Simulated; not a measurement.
## Molecular dynamics of H22SO10

Input file:

```yaml
accuracy: low
crystal:
  lattice:
    - [6.868285, 0.0, 0.0]
    - [0.0, 6.868285, 0.0]
    - [0.0, 0.0, 6.868285]
  atoms:
    - { symbol: O, position: [0.37506145, 0.0333091, 0.82746647] }
    - { symbol: H, position: [0.32698401, 0.16993118, 0.82415772] }
    - { symbol: H, position: [0.45593492, 0.01844567, 0.71144042] }
    - { symbol: O, position: [0.30687089, 0.89238045, 0.32034604] }
    - { symbol: H, position: [0.21843527, 0.79712951, 0.38173521] }
    - { symbol: H, position: [0.25491381, 0.89363722, 0.18526062] }
    - { symbol: O, position: [0.9817173, 0.20303832, 0.14546806] }
    - { symbol: H, position: [0.87893848, 0.12888709, 0.07782677] }
    - { symbol: H, position: [1.06597124, 0.26439383, 0.04556637] }
    - { symbol: O, position: [0.56330101, 0.52669037, 0.12677002] }
    - { symbol: H, position: [0.62956697, 0.49114759, 0.0035571] }
    - { symbol: H, position: [0.58691329, 0.6672314, 0.1397849] }
    - { symbol: O, position: [0.67066155, 0.43520918, 0.75619053] }
    - { symbol: H, position: [0.79036649, 0.44574548, 0.67735181] }
    - { symbol: H, position: [0.57413646, 0.38520531, 0.66345036] }
    - { symbol: O, position: [0.08101758, 0.76137303, 0.87418109] }
    - { symbol: H, position: [-0.04541105, 0.80562698, 0.82527657] }
    - { symbol: H, position: [0.17455264, 0.86494073, 0.83834491] }
    - { symbol: O, position: [0.41905767, 0.28882282, 0.43647144] }
    - { symbol: H, position: [0.3708701, 0.16260634, 0.3887716] }
    - { symbol: H, position: [0.47672123, 0.35772543, 0.32440251] }
    - { symbol: O, position: [0.67192271, -0.05560758, 0.095713] }
    - { symbol: H, position: [0.55743558, -0.0046446, 0.0252804] }
    - { symbol: H, position: [0.6565993, -0.02300442, 0.23393369] }
    - { symbol: O, position: [0.2387165, 0.40041001, 0.91064439] }
    - { symbol: H, position: [0.16909631, 0.52099485, 0.87023225] }
    - { symbol: H, position: [0.34230686, 0.45131619, 0.99630929] }
    - { symbol: O, position: [0.83069819, -0.00990555, 0.48207012] }
    - { symbol: H, position: [0.91651593, 0.07293133, 0.40313272] }
    - { symbol: H, position: [0.8854286, -0.13920907, 0.45954164] }
    - { symbol: S, position: [1.01731955, 0.53801066, 0.45467686] }
    - { symbol: H, position: [1.18953786, 0.43715124, 0.4764494] }
    - { symbol: H, position: [0.96434319, 0.42641691, 0.2971457] }
basis:
  ecutwfc: 420.0
kpoints:
  mp_grid: { grid: [1, 1, 1] }
hamiltonian:
  xc: pbe
  dispersion: d3bj
scf:
  occupations: { method: fermi_dirac, width: 0.05 }
  lower_state_search: "off"
md:
  timestep: 0.75
  n_steps: 300
  ensemble: nvt_langevin
  temperature: 400.0
  initial_velocities: maxwell_boltzmann
  seed: 817340
  friction: 0.02
```

Run as:

```bash
$ dft run input.yaml --threads 1 --pin off --max-ram 3072MiB --backend cpu --events-out ev --progress --plain --runs-dir out
```

It starts from a partly relaxed structure (largest force component 0.84 eV/Å).

Output, in part (step lines):

```
md step     0: t =     0.00 fs  T =   387.9 K  F+E_penalty+E_count = -6931.61257521 eV  E_kin = 1.654528 eV  (8 SCF iters)
md step     1: t =     0.75 fs  T =   372.8 K  F+E_penalty+E_count = -6931.49873155 eV  E_kin = 1.590205 eV  (8 SCF iters)
md step     2: t =     1.50 fs  T =   331.0 K  F+E_penalty+E_count = -6931.26275153 eV  E_kin = 1.411881 eV  (8 SCF iters)
md step     3: t =     2.25 fs  T =   291.7 K  F+E_penalty+E_count = -6931.08985514 eV  E_kin = 1.244303 eV  (7 SCF iters)
md step     4: t =     3.00 fs  T =   303.0 K  F+E_penalty+E_count = -6931.09395132 eV  E_kin = 1.292306 eV  (7 SCF iters)
md step     5: t =     3.75 fs  T =   348.6 K  F+E_penalty+E_count = -6931.20599902 eV  E_kin = 1.486907 eV  (6 SCF iters)
md step     6: t =     4.50 fs  T =   350.8 K  F+E_penalty+E_count = -6931.26106733 eV  E_kin = 1.496221 eV  (6 SCF iters)
md step     7: t =     5.25 fs  T =   336.2 K  F+E_penalty+E_count = -6931.19393417 eV  E_kin = 1.434051 eV  (7 SCF iters)
[... lines left out ...]
```

The steps, from the saved trajectory:

```
time (fs)  T (K)  potential energy less start (eV)
      0.0    388                             0.000
      7.5    279                             0.702
     15.0    286                             0.793
     22.5    300                             0.879
     30.0    272                             1.287
     37.5    311                             1.082
     45.0    302                             1.415
     52.5    359                             1.387
     60.0    484                             0.940
     67.5    472                             1.221
     75.0    427                             1.180
     82.5    312                             1.364
     90.0    386                             1.256
     97.5    396                             1.187
    105.0    366                             1.245
    112.5    341                             1.741
    120.0    407                             1.634
    127.5    411                             1.680
    135.0    408                             1.405
    142.5    381                             1.545
    150.0    457                             1.230
    157.5    377                             1.470
    165.0    467                             1.232
    172.5    462                             1.369
    180.0    461                             1.478
    187.5    471                             1.330
    195.0    422                             1.233
    202.5    390                             1.578
    210.0    466                             1.444
    217.5    483                             1.242
    225.0    400                             1.458
```

All steps were run. A run of 0.23 ps of so small a system gives no equilibrium averages. Limits of this set-up: coarse k mesh, low accuracy level.

Mean squared displacements from the first frame to the last, about the centre of mass: O 0.52 Å², H 0.79 Å², S 0.28 Å².

Last frame:

```xyz
33
Lattice="6.8683 0.0000 0.0000 0.0000 6.8683 0.0000 0.0000 0.0000 6.8683" Properties=species:S:1:pos:R:3
O 2.408 -0.339 5.808
H 2.234 0.645 5.810
H 2.802 -0.416 4.952
O 2.147 6.370 2.792
H 2.318 5.447 2.548
H 1.266 6.521 2.303
O 6.902 0.442 1.170
H 5.880 0.314 1.283
H 6.995 0.788 0.199
O 3.904 3.670 0.346
H 4.424 3.449 -0.447
H 3.856 4.575 0.674
O 5.400 2.407 5.220
H 6.101 3.023 4.860
H 4.837 2.141 4.437
O 0.137 4.550 5.640
H -0.043 4.543 6.577
H 0.971 5.191 5.613
O 3.730 1.886 3.052
H 3.954 0.898 3.169
H 3.597 2.023 2.086
O 4.198 -0.534 0.987
H 3.524 -0.490 0.251
H 3.554 -0.263 1.632
O 1.861 2.088 6.204
H 1.381 2.872 5.941
H 2.625 2.655 6.452
O 4.952 -0.346 4.131
H 5.516 0.346 4.543
H 5.369 -1.202 4.506
S 7.168 3.414 2.653
H 8.329 2.812 3.008
H 6.697 2.352 2.016
```

Run time: 7.7 min on 1 thread of Arm Neoverse V2, on a shared host, peak memory 0.39 GiB.
